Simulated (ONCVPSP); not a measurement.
# How hard is this californium (Cf) ONCV potential?

ONCVPSP 4.0.1 input, shortened (lines: element, Z, core and valence counts, functional; n l f; lmax; l rc ep ncon nbas qcut; lloc lpopt rc5 dvloc0; l nproj debl; icmod fcfact rcfact), PBE, scalar-relativistic:

```
  Cf 98.00   14    3        4      upf
    1    0    2.00
    2    0    2.00
    2    1    6.00
    3    0    2.00
    3    1    6.00
    3    2   10.00
    4    0    2.00
    4    1    6.00
    4    2   10.00
    4    3   14.00
    5    0    2.00
    5    1    6.00
    5    2   10.00
    5    3    9.00
    6    0    2.00
    6    1    6.00
    6    2    1.00
    2
    0    1.55    0.00    3    6    4.10
    1    2.35    0.00    3    7    5.40
    2    2.60    0.00    4    8    4.20
    4    5    1.45    0.00
    0    2    0.70
    1    2    2.60
    2    2    2.60
    3    5.00    1.65
```

In the s channel the program set the typed energies aside and used -2.734, 0.250 Ha.

Problem. For each optimised wave give the share of its norm inside rc, the residual kinetic energy above qcut (Ha) and the cutoffs (Ha) for errors of 10, 1, 0.1 and 0.01 mHa per electron.

Solution.

```csv
wave,norm inside rc,residual KE,10 mHa,1 mHa,0.1 mHa,0.01 mHa
6s,0.764,2.5e-02,17.7,40.8,86.1,not reached
s projector 2,0.036,1.1e-02,8.5,21.6,42.5,60.5
6p,0.904,1.5e-06,4.6,6.0,10.3,12.8
p projector 2,0.132,2.4e-05,5.0,8.0,12.4,24.9
6d,0.581,1.0e-05,4.7,6.3,7.7,9.4
d projector 2,0.121,1.7e-04,5.9,7.5,9.7,20.7
```

The occupied waves need 41 Ha and 86 Ha for 1 and 0.1 mHa. Note: no bound ghost flagged; GHOST(+) flagged for s at 53.8 eV, p at 103.8 eV. 1 of 4 tests not solved or not reliable.

Timing: the ONCVPSP run behind this took 4.5 s on one thread (processor not recorded).
